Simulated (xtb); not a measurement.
Someone meant to run xtb with GFN2-xTB on FGe (SMILES [F][Ge]), doublet, geometry from GFN2-xTB, atoms displaced at random by about 0.06 Å a coordinate.

Input for xtb:
```
$ xtb mol.xyz --gfn 2 --chrg 0 --uhf 1 --hess --json

# file mol.xyz
2

Ge     0.02080559    -0.04821822    -0.29291702
F      0.03713867     0.02964001     1.43469512
```

The log (banner, timings and long lists left out):

```
   ID    Z sym.   atoms
    1   32 Ge     1
    2    9 F      2

           -------------------------------------------------
          |                Calculation Setup                |
           -------------------------------------------------

           -------------------------------------------------
          |                 G F N 2 - x T B                 |
           -------------------------------------------------

          ...................................................
          :                      SETUP                      :
          :.................................................:
          :  # basis functions                  14          :
          :  # atomic orbitals                  13          :
          :  # shells                            5          :
          :  # electrons                        11          :
          :  max. iterations                   250          :
          :  Hamiltonian                  GFN2-xTB          :
          :  restarted?                      false          :
          :  GBSA solvation                  false          :
          :  PC potential                    false          :
          :  electronic temp.          300.0000000     K    :
          :  accuracy                    1.0000000          :
          :  -> integral cutoff          0.2500000E+02      :
          :  -> integral neglect         0.1000000E-07      :
          :  -> SCF convergence          0.1000000E-05 Eh   :
          :  -> wf. convergence          0.1000000E-03 e    :
          :  Broyden damping             0.4000000          :
          :  net charge                          0          :
          :  unpaired electrons                  1          :
          ...................................................

 iter      E             dE          RMSdq      gap      omega  full diag
   1     -6.4678661 -0.646787E+01  0.276E+01    0.00       0.0  T
   2     -6.6436531 -0.175787E+00  0.132E+01    0.00       1.0  T
   3     -6.6739053 -0.302522E-01  0.478E+00    0.00       1.0  T
   4     -6.6577799  0.161254E-01  0.977E+00    0.00       1.0  T
   5     -6.6761848 -0.184049E-01  0.119E+00    0.00       1.0  T
   6     -6.6763929 -0.208057E-03  0.634E-01    0.00       1.0  T
   7     -6.6765036 -0.110740E-03  0.820E-02    0.00       1.0  T
   8     -6.6765062 -0.263455E-05  0.185E-02    0.00       3.8  T
   9     -6.6765066 -0.348462E-06  0.250E-03    0.00      28.2  T
[...]
         :: total energy              -6.673023210964 Eh    ::
[...]
          :  imag. cutoff                  -20.0000000 cm⁻¹ :
          :.................................................:

    mode    ω/cm⁻¹     T·S(HO)/kcal·mol⁻¹    T·S(FR)/kcal·mol⁻¹   T·S(vib)
   ------------------------------------------------------------------------
   ------------------------------------------------------------------------

   temp. (K)  partition function   enthalpy   heat capacity  entropy
                                   cal/mol     cal/K/mol   cal/K/mol   J/K/mol
 298.15  VIB   1.08                  120.222      1.146      0.550
         ROT   554.                  592.502      1.987     14.540
         INT   596.                  712.723      3.133     15.090
         TR   0.849E+27             1481.254      4.968     39.439
         TOT                        2193.9771     8.1016    54.5298   228.1527

       T/K    H(0)-H(T)+PV         H(T)/Eh          T*S/Eh         G(T)/Eh
   ------------------------------------------------------------------------
    298.15    0.349632E-02    0.474253E-02    0.259089E-01   -0.211663E-01
   ------------------------------------------------------------------------

         :::::::::::::::::::::::::::::::::::::::::::::::::::::
         ::                  THERMODYNAMIC                  ::
         :::::::::::::::::::::::::::::::::::::::::::::::::::::
         :: total free energy          -6.694189545163 Eh   ::
         ::.................................................::
         :: total energy               -6.673023210964 Eh   ::
         :: zero point energy           0.001246208926 Eh   ::
         :: G(RRHO) w/o ZPVE           -0.022412543125 Eh   ::
         :: G(RRHO) contrib.           -0.021166334198 Eh   ::
         :::::::::::::::::::::::::::::::::::::::::::::::::::::

           -------------------------------------------------
          | TOTAL ENERGY               -6.673023210964 Eh   |
          | TOTAL ENTHALPY             -6.668280677053 Eh   |
          | TOTAL FREE ENERGY          -6.694189545163 Eh   |
          | GRADIENT NORM               0.036847387029 Eh/α |
          | HOMO-LUMO GAP               0.000000000000 eV   |
           -------------------------------------------------
########################################################################
[WARNING] Runtime exception occurred
-1- hessian_numhess: Hessian on incompletely optimized geometry!
########################################################################

normal termination of xtb
```

Question: Find the mistake and give the fix.

Answer: --hess was run on a geometry that wasn't optimised. The run ends without an error, but with the wrong result: -6.67302 Eh against -6.67530 Eh for the correct input (1.43 kcal/mol). Signs: gradient norm 0.037 Eh/bohr in place of 0.000 Eh/bohr. Mend: use --ohess.
```diff
-$ xtb mol.xyz --gfn 2 --chrg 0 --uhf 1 --hess --json
+$ xtb mol.xyz --gfn 2 --chrg 0 --uhf 1 --ohess --json
```
